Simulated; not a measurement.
A nucleus of charge 87.25 with 86 electrons, configuration [Rn]. Calculated with a radial shooting solver on a logarithmic mesh with Libxc functionals: scalar-relativistic Kohn-Sham, PBEsol, spin-unpolarised, spherical densities, finite nucleus; Fermi nuclear charge, rms radius 5.6951 fm.

Unscreened Slater integrals over Kohn-Sham orbitals (eV).

integral     value
F0(6p,6p)   11.226
F2(6p,6p)   6.1137
F0(6p,6s)   12.361
G1(6p,6s)   7.6514
F0(6p,5d)   13.797
F2(6p,5d)   4.4303
G1(6p,5d)   1.4308
G3(6p,5d)   1.3067
F0(6p,5p)   14.114
F2(6p,5p)   3.6354
G0(6p,5p)  0.61129
G2(6p,5p)  0.83630
F0(6s,6s)   14.101
F0(6s,5d)   16.671
G2(6s,5d)   3.0681
F0(6s,5p)   17.220
G1(6s,5p)   1.4219
F0(5d,5d)   23.913
F2(5d,5d)   12.647
F4(5d,5d)   8.5566
F0(5d,5p)   26.049
F2(5d,5p)   13.489
G1(5d,5p)   16.695
G3(5d,5p)   10.484
F0(5p,5p)   29.023
F2(5p,5p)   15.678

Run time: the run behind this took 0.19 s on one thread (processor not recorded).
